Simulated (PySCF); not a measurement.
Predicted microwave data (CAM-B3LYP/def2-SVPD in PySCF (dipole) on a GFN2-xTB geometry, gas phase) for one isomer of C2H7NOSi:

```
Rotational constants : A = 8684, B = 2362, C = 2004 MHz
Dipole components    : |μa| = 1.15 D, |μb| = 0.48 D, |μc| = 0.03 D
Inertial defect      : -19.92 u·Å²
κ                    : -0.89
```

Task: Which structure is it? (One computed conformer of each.)
A. `[CH3:1]/[CH:2]=[N:3]/[SiH2:4][OH:5]` with C2–N3–Si4–O5 134°, N3–Si4–O5–H 36°
B. `[CH3:1][O:2]/[CH:3]=[N:4]\[SiH3:5]` with C1–O2–C3–N4 0°
C. `[H]/[N:1]=[CH:2]/[CH2:3][O:4][SiH3:5]` with N1–C2–C3–O4 161°, C2–C3–O4–Si5 -171°
D. `[CH3:1]/[CH:2]=[N:3]\[SiH2:4][OH:5]` with C2–N3–Si4–O5 -137°, N3–Si4–O5–H -37°
E. `[CH2:1]=[N:2][SiH2:3][O:4][CH3:5]` with C1–N2–Si3–O4 125°, N2–Si3–O4–C5 55°
F. `[CH3:1][O:2]/[CH:3]=[N:4]/[SiH3:5]` with C1–O2–C3–N4 0°

Result: E. It is C=N[SiH2]OC, an asymmetric top, point group C1. The candidates at the same level (rigid rotor, commonest isotopes):

```json
{"SMILES": "C/C=N\\[SiH2]O", "A (MHz)": "11183", "B (MHz)": "2010", "C (MHz)": "1874", "μa (D)": "2.50", "μb (D)": "0.19", "μc (D)": "0.08", "Δ (u·Å²)": "-27.04", "point group": "C1", "rotor": "near-prolate asymmetric top"}
{"SMILES": "[H]/N=C/CO[SiH3]", "A (MHz)": "24647", "B (MHz)": "1509", "C (MHz)": "1471", "μa (D)": "0.52", "μb (D)": "0.71", "μc (D)": "0.42", "Δ (u·Å²)": "-11.91", "point group": "C1", "rotor": "near-prolate asymmetric top"}
{"SMILES": "C=N[SiH2]OC", "A (MHz)": "8684", "B (MHz)": "2362", "C (MHz)": "2004", "μa (D)": "1.15", "μb (D)": "0.48", "μc (D)": "0.03", "Δ (u·Å²)": "-19.92", "point group": "C1", "rotor": "asymmetric top"}
{"SMILES": "CO/C=N\\[SiH3]", "A (MHz)": "8075", "B (MHz)": "2497", "C (MHz)": "1976", "μa (D)": "1.09", "μb (D)": "1.46", "μc (D)": "0.00", "Δ (u·Å²)": "-9.23", "point group": "Cs", "rotor": "asymmetric top"}
{"SMILES": "CO/C=N/[SiH3]", "A (MHz)": "14154", "B (MHz)": "1821", "C (MHz)": "1662", "μa (D)": "0.62", "μb (D)": "0.13", "μc (D)": "0.01", "Δ (u·Å²)": "-9.12", "point group": "near Cs", "rotor": "near-prolate asymmetric top"}
{"SMILES": "C/C=N/[SiH2]O", "A (MHz)": "13553", "B (MHz)": "1767", "C (MHz)": "1643", "μa (D)": "2.44", "μb (D)": "0.15", "μc (D)": "0.07", "Δ (u·Å²)": "-15.60", "point group": "C1", "rotor": "near-prolate asymmetric top"}
```

`[H]/N=C/CO[SiH3]` has A 184 % too high; `C/C=N/[SiH2]O` has A 56 % too high; `CO/C=N/[SiH3]` has A 63 % too high; `C/C=N\[SiH2]O` has A 29 % too high; `CO/C=N\[SiH3]` has A 7 % too low. No structure here is proved a minimum.

Timing: 6 timed runs behind this (TDDFT CAM-B3LYP/def2-SVPD; inputs of 12 atoms) took 15 to 35 s of wall time each (median 33 s), on one thread of Arm Neoverse N1 (where recorded). Some hosts were shared with other jobs, which can slow a run.
